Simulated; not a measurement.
Reactions of CH$_{5}$F$_{3}$Si$_{2}$ (`F[SiH2]C[SiH](F)F`).

Gas-phase electronic energies from the program, PBE0-D4/def2-TZVP geometries. CCSD(T)/CBS is the MP2 limit (def2-TZVPP, def2-QZVPP) plus CCSD(T) − MP2 in def2-TZVPP, frozen cores. This one scheme is used for every species. Functionals use def2-TZVPP. For Ge outer-core shells are correlated without core-valence functions, which leaves a few kJ/mol of doubt a bond. Scalar relativity is left out up to krypton. Each species was taken in one conformer, which may not be the lowest.

| reaction | ωB97M-V (kcal/mol) | PBE0-D4 (kcal/mol) |
| --- | --- | --- |
| `F[SiH2]C[SiH](F)F` + `O[SiH2]F` → `F[SiH2]O[SiH](F)F` + `C[SiH2]F` | -28.4 | -27.2 |
| `F[SiH2]C[SiH](F)F` + `C=C[SiH](O)Cl` → `O[SiH](Cl)[SiH2]F` + `C=CC[SiH](F)F` | 19.2 | 15.2 |
| `F[SiH2]C[SiH](F)F` + H–F → `FC[SiH](F)F` + `F[SiH3]` | 32.0 | 33.0 |
| `F[SiH2]C[SiH](F)F` + NH₃ → `N[SiH](F)F` + `C[SiH2]F` | -14.4 | -13.6 |
| `F[SiH2]C[SiH](F)F` + `O[SiH3]` → `F[SiH2]O[SiH3]` + `C[SiH](F)F` | -28.5 | -27.0 |
| `F[SiH2]C[SiH](F)F` + `O[SiH](O)[CH2][GeH3]` → `O[SiH](O)C[SiH2]F` + `F[SiH](F)[CH2][GeH3]` | -2.6 | -2.5 |
| `F[SiH2]C[SiH](F)F` + H₂ → `F[SiH2]F` + `C[SiH2]F` | -0.2 | -0.2 |
| `F[SiH2]C[SiH](F)F` + `B[O][GeH3]` → `BO[SiH2]F` + `F[SiH](F)[CH2][GeH3]` | -13.7 | -13.3 |
| `F[SiH2]C[SiH](F)F` + CH₃OH → `COC[SiH2]F` + `F[SiH2]F` | 30.0 | 30.1 |
| `F[SiH2]C[SiH](F)F` + `OCO` → `OCO[SiH2]F` + `C[SiH](F)F` | -23.0 | -21.2 |

Question: Give the CCSD(T)/CBS values in the same order. (Estimate.)

Answer: The calculation gave: -29.3, 18.3, 34.4, -14.2, -29.1, -2.2, -0.5, -15.2, 30.3, -23.1 kcal/mol.

Largest T1 diagnostic: 0.013, for `B[O][GeH3]`.

Wall times of runs on species here (2 to 13 atoms): PBE0-D4/def2-TZVPP single point (26 runs), 0.05 to 16 s each on 2 to 4 threads, plus one NVIDIA H100 GPU for 2 of the runs; PBE0-D4/def2-TZVP vibrational analysis (20 runs), 0.15 s to 5.9 min each on 2 to 4 threads. They ran on various AMD EPYC, Arm Neoverse and Intel Xeon processors (where recorded). Some hosts and some GPUs were shared, so the times are rough. The program was a development build.
